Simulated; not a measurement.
Species: neutral berkelium. Configuration: [Rn] 5f9 7s2.

Method: Dirac Kohn-Sham, PBE, spin-unpolarised, spherical densities, point nucleus; open shells fill j = l - 1/2 first; computed with a radial shooting solver on a logarithmic mesh with Libxc functionals.

Energy parts (eV):
part                       energy
total                  -877002.14
kinetic                1112281.74
electron-nucleus      -2299444.12
Hartree                 324562.22
exchange-correlation    -14401.97

Orbitals (lengths in bohr, moments of r in powers of bohr; <r^-3> diverges for s and p1/2):
\begin{tabular}{lrrrrrrr}
orbital & occ. & eigenvalue (eV) & <1/r> & <r^2> & <r^4> & <r^-3> & small-component weight \\ \hline
1s1/2 & 2 & -132009.3 & 136.2 & 0.0002239 & 1.462e-07 & - & 1.45e-01 \\
2s1/2 & 2 & -25158.98 & 34.81 & 0.003270 & 0.00001930 & - & 3.45e-02 \\
2p1/2 & 2 & -24288.43 & 34.64 & 0.002228 & 0.00001088 & - & 3.46e-02 \\
2p3/2 & 4 & -19285.86 & 24.24 & 0.003388 & 0.00002260 & 42900 & 2.86e-02 \\
3s1/2 & 2 & -6455.415 & 12.56 & 0.02122 & 0.0006860 & - & 1.19e-02 \\
3p1/2 & 2 & -6061.942 & 12.44 & 0.01897 & 0.0005769 & - & 1.19e-02 \\
3p3/2 & 4 & -4893.074 & 9.677 & 0.02503 & 0.0009812 & 10890 & 1.01e-02 \\
3d3/2 & 4 & -4287.949 & 9.581 & 0.01865 & 0.0006121 & 1949 & 9.99e-03 \\
3d5/2 & 6 & -4058.640 & 9.058 & 0.02024 & 0.0007099 & 1452 & 9.56e-03 \\
4s1/2 & 2 & -1693.569 & 5.385 & 0.09730 & 0.01355 & - & 4.42e-03 \\
4p1/2 & 2 & -1513.969 & 5.264 & 0.09648 & 0.01364 & - & 4.31e-03 \\
4p3/2 & 4 & -1201.139 & 4.319 & 0.1228 & 0.02191 & 2960 & 3.62e-03 \\
4d3/2 & 4 & -920.8977 & 4.144 & 0.1205 & 0.02227 & 502.9 & 3.41e-03 \\
4d5/2 & 6 & -864.5667 & 3.960 & 0.1286 & 0.02529 & 363.8 & 3.25e-03 \\
4f5/2 & 6 & -495.4662 & 3.712 & 0.1186 & 0.02462 & 92.79 & 2.91e-03 \\
4f7/2 & 8 & -480.1416 & 3.643 & 0.1224 & 0.02615 & 86.21 & 2.84e-03 \\
5s1/2 & 2 & -383.2291 & 2.425 & 0.4046 & 0.2290 & - & 1.49e-03 \\
5p1/2 & 2 & -310.9010 & 2.309 & 0.4347 & 0.2688 & - & 1.39e-03 \\
5p3/2 & 4 & -232.3003 & 1.951 & 0.5539 & 0.4375 & 739.7 & 1.14e-03 \\
5d3/2 & 4 & -127.3948 & 1.730 & 0.6816 & 0.6998 & 106.4 & 9.30e-04 \\
5d5/2 & 6 & -115.7226 & 1.658 & 0.7318 & 0.8090 & 75.54 & 8.75e-04 \\
6s1/2 & 2 & -53.9822 & 1.008 & 1.986 & 5.715 & - & 3.58e-04 \\
6p1/2 & 2 & -32.9342 & 0.8884 & 2.515 & 9.573 & - & 2.82e-04 \\
6p3/2 & 4 & -20.8741 & 0.7289 & 3.555 & 19.66 & 104.8 & 1.99e-04 \\
5f5/2 & 6 & -4.0423 & 1.106 & 1.933 & 10.08 & 9.279 & 4.25e-04 \\
7s1/2 & 2 & -3.9450 & 0.3139 & 18.12 & 528.0 & - & 3.47e-05 \\
5f7/2 & 3 & -2.6026 & 1.066 & 2.171 & 14.33 & 8.230 & 3.98e-04 \\
\end{tabular}

The highest occupied level is 5f7/2 at -2.603 eV. For comparison, the ionisation energy in NIST's Atomic Spectra Database is 6.198 eV (measured). In exact Kohn-Sham theory the highest level is minus the ionisation energy, but local and semilocal functionals leave it too shallow, through self-interaction and a potential that decays too fast; potentials with the right tail come closer. Summed over all electrons, <r^2> = 92.81 bohr^2, which gives a Langevin (diamagnetic) susceptibility term of -73.5 x 10^-6 cm^3/mol. The density falls to 0.001 e/bohr^3 at r = 5.12 bohr.

Beside tabulated values, note that spin-unpolarised runs miss the spin-polarisation part of the exchange energy of open shells.

The calculation behind this needed 0.26 s (wall time) on one thread (processor not recorded).
